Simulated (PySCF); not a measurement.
H3GeO3, charge +1, singlet, at a GFN2-xTB geometry (a state made from the parent by changing its charge); PySCF with BHANDHLYP/def2-SVP.

Here is a job for PySCF.
```python
from pyscf import gto, scf, dft

mol = gto.M(
    atom='''
O    -1.208788   -0.881438   -0.652461
Ge    0.010538    0.001789    0.004772
O    -0.211902    1.641464    0.164885
O     1.316402   -0.914784    0.419045
H    -2.047576   -0.491794   -0.949517
H     0.393774    2.302482    0.525918
H     2.150893   -0.629880    0.819157
''',
    basis='def2-svp',
    charge=1,
    spin=0,
    verbose=4,
)

mf = dft.RKS(mol)
mf.xc = 'bhandhlyp'
mf.kernel()
```

It wrote (shortened):

```
PySCF version 2.14.0

[INPUT] verbose = 4
[INPUT] num. atoms = 7
[INPUT] num. electrons = 58
[INPUT] charge = 1
[INPUT] spin (= nelec alpha-beta = 2S) = 0
[INPUT] symmetry False subgroup None
[INPUT] Mole.unit = angstrom
[INPUT] Symbol           X                Y                Z      unit          X                Y                Z       unit  Magmom
[INPUT]  1 O     -1.208788000000  -0.881438000000  -0.652461000000 AA   -2.284278262661  -1.665676415784  -1.232972596960 Bohr   0.0
[INPUT]  2 Ge     0.010538000000   0.001789000000   0.004772000000 AA    0.019913933901   0.003380720037   0.009017773066 Bohr   0.0
[INPUT]  3 O     -0.211902000000   1.641464000000   0.164885000000 AA   -0.400436745248   3.101917403333   0.311587492049 Bohr   0.0
[INPUT]  4 O      1.316402000000  -0.914784000000   0.419045000000 AA    2.487639249830  -1.728691223134   0.791880283868 Bohr   0.0
[INPUT]  5 H     -2.047576000000  -0.491794000000  -0.949517000000 AA   -3.869357859232  -0.929355969704  -1.794327080619 Bohr   0.0
[INPUT]  6 H      0.393774000000   2.302482000000   0.525918000000 AA    0.744125014974   4.351060386741   0.993840983979 Bohr   0.0
[INPUT]  7 H      2.150893000000  -0.629880000000   0.819157000000 AA    4.064598693244  -1.190300691341   1.547982383020 Bohr   0.0

nuclear repulsion = 324.153455379748
number of shells = 39
number of NR pGTOs = 167
number of NR cGTOs = 89
basis = def2-svp
ecp = {}

******** <class 'pyscf.dft.rks.RKS'> ********
method = RKS
initial guess = minao
damping factor = 0
level_shift factor = 0
DIIS = <class 'pyscf.scf.diis.CDIIS'>
diis_start_cycle = 1
diis_space = 8
diis_damp = 0
SCF conv_tol = 1e-09
SCF conv_tol_grad = None
SCF max_cycles = 50
direct_scf = True
direct_scf_tol = 1e-13
XC library pyscf.dft.libxc version 7.1.2
    S. Lehtola, C. Steigemann, M. J. T. Oliveira, and M. A. L. Marques,  SoftwareX 7, 1–5 (2018)
XC functionals = bhandhlyp
    A. D. Becke,  J. Chem. Phys. 98, 1372 (1993)
    Defined through Gaussian implementation.
radial grids:
    Treutler-Ahlrichs [JCP 102, 346 (1995); DOI:10.1063/1.469408] (M4) radial grids

becke partition: Becke, JCP 88, 2547 (1988); DOI:10.1063/1.454033
pruning grids: <function nwchem_prune>
grids dens level: 3
symmetrized grids: False
atomic radii adjust function: <function treutler_atomic_radii_adjust>
small_rho_cutoff = 0
Set gradient conv threshold to 3.16228e-05
Initial guess from minao.
tot grids = 92312
init E= -2303.86819376287
  HOMO = -0.483301996060234  LUMO = -0.108525251422781  gap/eV = 10.19819
cycle= 1 E= -2303.47162872324  delta_E= 0.397  |g|= 1.01  |ddm|= 3.03
  HOMO = -0.553654841966205  LUMO = -0.234132496344302  gap/eV = 8.69465
cycle= 2 E= -2303.4103689228  delta_E= 0.0613  |g|=  1.2  |ddm|= 1.57
  HOMO = -0.659617696399619  LUMO = -0.243531850778171  gap/eV = 11.32227
cycle= 3 E= -2303.65646482153  delta_E= -0.246  |g|= 0.0495  |ddm|= 0.856
  HOMO = -0.649803360064182  LUMO = -0.235767201923853  gap/eV = 11.26650
cycle= 4 E= -2303.65680695026  delta_E= -0.000342  |g|= 0.0226  |ddm|= 0.041
  HOMO = -0.651970796403139  LUMO = -0.235164279081449  gap/eV = 11.34188
cycle= 5 E= -2303.65688782651  delta_E= -8.09e-05  |g|= 0.00931  |ddm|= 0.0196
  HOMO = -0.651202416379353  LUMO = -0.235141676637677  gap/eV = 11.32159
cycle= 6 E= -2303.65690440117  delta_E= -1.66e-05  |g|= 0.000571  |ddm|= 0.00627
  HOMO = -0.651158099594449  LUMO = -0.235112875045445  gap/eV = 11.32117
cycle= 7 E= -2303.65690444829  delta_E= -4.71e-08  |g|= 0.000515  |ddm|= 0.000809
  HOMO = -0.651187092863135  LUMO = -0.235115233399055  gap/eV = 11.32189
cycle= 8 E= -2303.65690449844  delta_E= -5.01e-08  |g|= 5.01e-05  |ddm|= 0.000348
  HOMO = -0.651187161103223  LUMO = -0.235120832071734  gap/eV = 11.32174
cycle= 9 E= -2303.65690449908  delta_E= -6.43e-10  |g|= 8.27e-06  |ddm|= 5.85e-05
  HOMO = -0.651185938980591  LUMO = -0.235119341323911  gap/eV = 11.32175
Extra cycle  E= -2303.65690449909  delta_E= -5.46e-12  |g|= 5.55e-06  |ddm|= 1.27e-05
converged SCF energy = -2303.65690449909
```
